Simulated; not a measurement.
Reactions of CH$_{7}$NO$_{2}$Si, SMILES `N[SiH2]OCO`.

Gas-phase electronic energies from the program, PBE0-D4/def2-TZVP geometries. CCSD(T)/CBS adds triple-zeta CCSD(T) − MP2 to the extrapolated MP2 energy (def2 sets, frozen cores). This one scheme is used for every species. Functionals use def2-TZVPP. B3LYP here is the variant with VWN-RPA as its local correlation; programs differ in this. Each species was taken in one conformer, which may not be the lowest.

```tsv
reaction	B3LYP-D4 (kJ/mol)	CCSD/CBS(def2) (kJ/mol)	B2PLYP (kJ/mol)
`N[SiH2]OCO` + `NCN` → `NCN[SiH2]N` + `OCO`	40	41	42
`N[SiH2]OCO` + H–F → `N[SiH2]F` + `OCO`	-55	-53	-59
`N[SiH2]OCO` + `C=CS` → `C=CS[SiH2]N` + `OCO`	36	37	38
`N[SiH2]OCO` + `N[SiH](N)F` → `N[SiH2]N[SiH](N)F` + `OCO`	29	32	35
`N[SiH2]OCO` + `N=C(F)S` → `N=C(F)S[SiH2]N` + `OCO`	36	37	38
`N[SiH2]OCO` + `N[SiH](F)F` → `N[SiH2][Si](N)(F)F` + `OCO`	115	123	125
```

Give the CCSD(T)/CBS values in the same order. (Estimate.)

The calculation gave: 40, -51, 34, 30, 35, 121 kJ/mol.

Largest T1 diagnostic: 0.014, for `N=C(F)S`.

Wall-clock times of runs on species here: PBE0-D4/def2-TZVP vibrational analysis (8 runs), 1.2 s to 6.3 min each. They ran on 2 to 4 threads of various AMD EPYC, Arm Neoverse and Intel Xeon processors (where recorded). Some shared hosts; development build.
